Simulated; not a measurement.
Isolated molecules relaxed with PBE0-D4/def2-TZVP; ΔE leaves out vibrations. CCSD(T)/CBS is the MP2 limit (def2-TZVPP, def2-QZVPP) plus CCSD(T) − MP2 in def2-TZVPP, frozen cores. This one scheme is used for every species. DFT in def2-TZVPP. B3LYP here is the variant with VWN-RPA as its local correlation; programs differ in this. Elements past krypton have def2 core potentials. For Sn outer-core shells are correlated without core-valence functions, which leaves a few kJ/mol of doubt a bond. One conformer a species, not always the lowest.

Consider the hydrogenolysis of the Sn–Cl bond: `C[O][Sn]([SH])([Cl])[Cl]` + H₂ → `C[O][SnH]([SH])[Cl]` + HCl.

CCSD(T)/CBS gives +16.3 kcal/mol.

(1) Another level gave +14.4 kcal/mol. Which?
A. B3LYP/def2-TZVPP
B. r2SCAN-D4/def2-TZVPP
C. HF/def2-TZVPP
D. SCS-MP2/def2-TZVPP

Largest T1 diagnostic among the species: 0.013.

## Answers

(1) A. B3LYP 14.4, SCS-MP2/def2-TZVPP 15.7, HF/def2-TZVPP 13.4, r2SCAN-D4 16.9 kcal/mol.

In def2-TZVPP, CCSD(T) changes the Hartree–Fock value by +1.1 kcal/mol (the triples alone add +1.0 kcal/mol) and MP2 changes it by +3.5 kcal/mol. The D4 term adds +2.0 kcal/mol with B3LYP and +1.1 kcal/mol with PBE0; it sums over pairs of atoms, weighted by their polarisabilities, and B3LYP, whose exchange is more repulsive, gets the larger term.

CCSD(T)/CBS has its own doubt, a few kJ/mol and more with outer-core shells, so smaller differences from it don't rank the levels.

Wall-clock times of runs on species here (2 to 10 atoms): CCSD(T)/def2-QZVPP single point (2 runs), 0.15 to 0.95 s each on 2 threads; PBE0-D4/def2-TZVP relaxation (4 runs), 0.15 to 53 s each on 2 to 4 threads, plus one NVIDIA H100 GPU for one of the runs. The processor was AMD EPYC 7R13 (where recorded). Some hosts and some GPUs were shared with other jobs. The program was a development build.
